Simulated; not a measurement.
Name a neutral molecule of Al, C, Cl and H with LUMO energy (ωB97M-V/def2-TZVPP) between -0.80 and -0.50 eV and HOMO–LUMO gap (PBE0/def2-TZVPP) between 4.20 and 4.50 eV (PBE0-D4/def2-TZVP geometry).

`[CH3][Al]([AlH2])[CH2]Cl` (-0.52 eV, 4.45 eV). Other molecules can fit too; these were computed, each in one conformer that needn't be the lowest.

Wall-clock times of runs on this molecule (12 atoms): PBE0-D4/def2-TZVPP single point, 7 s; PBE0-D4/def2-TZVP relaxation, 3.5 min. They ran on 4 threads of Arm Neoverse N1. The hosts were shared, and the program was a development build.
